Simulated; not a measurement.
An input meant for Si4S4 (charge 0, singlet).

```yaml
crystal:
  periodic: [false, false, false]
  atoms:
    - {symbol: Si, position_ang: [1.570987, -0.593580, 1.111470]}
    - {symbol: Si, position_ang: [0.538893, 1.571974, -1.139060]}
    - {symbol: Si, position_ang: [-0.594976, -1.516242, -1.185894]}
    - {symbol: Si, position_ang: [-1.514875, 0.537948, 1.212690]}
    - {symbol: S, position_ang: [-1.627381, 0.614876, -1.151183]}
    - {symbol: S, position_ang: [-0.558270, -1.628331, 1.179804]}
    - {symbol: S, position_ang: [1.569290, -0.557217, -1.256062]}
    - {symbol: S, position_ang: [0.616321, 1.570561, 1.228245]}
basis:
  gaussian: {orbitals: def2-SVPD}
magnetization: {spin_polarized: true, initial_magnetization: 1}
hamiltonian: {xc: {name: PBE0}}
correlation: {method: rpa, electrons: outside_noble_gas}
scf: {omitted_lower_state_checks: [starts]}
```

```sh
$ dft run in.yaml --threads 4 --pin off --events-out ev --progress --plain --max-ram 4787MiB
```

It prints (some lines left out):

```
Error: a molecule whose nuclei and cores have a total charge of 120 cannot have a net charge of 0 together with 1 unpaired electrons
```

In this input the number of unpaired electrons doesn't fit the electron count. The program refused the input.

The run behind this (8 atoms in its input) lasted 0.05 s of wall time on 4 threads of Intel Xeon 6975P-C. The host was shared, so the time is rough. The program was a development build.
